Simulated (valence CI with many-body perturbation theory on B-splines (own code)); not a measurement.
Ladder of approximations for Lr37+

Computed by relativistic CI+MBPT: six valence electrons over a frozen Dirac-Fock core [Kr] 4d10 4f14, radial functions for each j: 9 s, 9 p, 8 d, 6 f, 3 g, 1 h, with the one-electron correlation potential Σ1, the two-electron term Σ2, the three-electron term Σ3, Breit, model QED; selected CI, second order for the rest, scaled by the run's own slope (own B-spline code, finite nucleus).

No measured spectrum was set against this ion. As an estimate, large intervals hold to a few tenths of a per cent, small ones and those within an open d or f shell to about a per cent. Among the levels kept, up to 340 cm⁻¹ of a level comes from second order outside the variational space, and about a tenth of that is noise between levels of different J, which matters for small intervals. The list stops below the first excitations out of the core.

Each rung adds one term. CI alone is the Dirac-Coulomb CI over the frozen core; QED comes last and gives the full result, which names the levels. Energies are above (5s^2 5p1/2^2 5p3/2^2) J=2 on the same rung, in cm⁻¹.

Levels are named by their leading jj configuration (3d3/2^4 stands for four electrons in 3d with j = 3/2), which in mixed levels can hold well under half, so a name can repeat and another be missing.

| Level | CI alone | Σ1 | Σ2 | Σ3 | Breit | QED | Full |
| --- | --- | --- | --- | --- | --- | --- | --- |
| (5s^2 5p1/2^2 5p3/2^2) J=0 | 56072 | +36 | -1986 | -274 | +477 | +8 | 54333 |
| (5s^2 5p1/2^2 5p3/2 5d3/2) J=2 | 1114410 | +1967 | +735 | +236 | -1575 | -2545 | 1113230 |
| (5s^2 5p1/2^2 5p3/2 5d3/2) J=0 | 1131000 | +1976 | +2 | +226 | -1281 | -2555 | 1129370 |
| (5s^2 5p1/2^2 5p3/2 5d3/2) J=1 | 1137380 | +2003 | -658 | +218 | -1483 | -2579 | 1134880 |
| (5s^2 5p1/2^2 5p3/2 5d3/2) J=3 | 1139140 | +2001 | +517 | +102 | -1835 | -2542 | 1137390 |
| (5s^2 5p1/2 5p3/2^3) J=1 | 1182010 | +7037 | +6315 | +340 | -12335 | +265 | 1183630 |
| (5s^2 5p1/2 5p3/2^3) J=2 | 1208770 | +7043 | +5680 | +146 | -12555 | +257 | 1209340 |
| (5s^2 5p1/2^2 5p3/2 5d5/2) J=4 | 1332810 | +3381 | +971 | +296 | -4574 | -2084 | 1330800 |
| (5s^2 5p1/2^2 5p3/2 5d5/2) J=2 | 1359720 | +3457 | -1591 | +382 | -4700 | -2158 | 1355110 |
| (5s^2 5p1/2^2 5p3/2 5d5/2) J=3 | 1428430 | +3484 | -7928 | +173 | -4736 | -2099 | 1417330 |
| (5s^2 5p1/2^2 5p3/2 5d5/2) J=1 | 1448630 | +3499 | -5912 | -114 | -4540 | -2114 | 1439450 |
| (5s 5p1/2^2 5p3/2^3) J=2 | 1943330 | +6904 | +4135 | +465 | -5402 | -9003 | 1940430 |
| (5s 5p1/2^2 5p3/2^3) J=1 | 2023640 | +7062 | -1468 | +194 | -5623 | -8776 | 2015030 |

The middle columns are the shifts that each term adds.

**Question.** How does the ionisation energy move along the ladder, and which term matters most?

**Answer.** CI alone 1356.5, + Σ1 1358.8, + Σ2 1360.0, + Σ3 1359.6, + Breit 1358.5, + QED 1358.3 eV. The largest step is Σ1, 2.3 eV. NIST lists 1360 ± 70 eV (theoretical).

Run time: the run behind this took 8.7 min on one thread of Intel Xeon at 2.3 GHz. The host was shared with other jobs, which can slow a run.
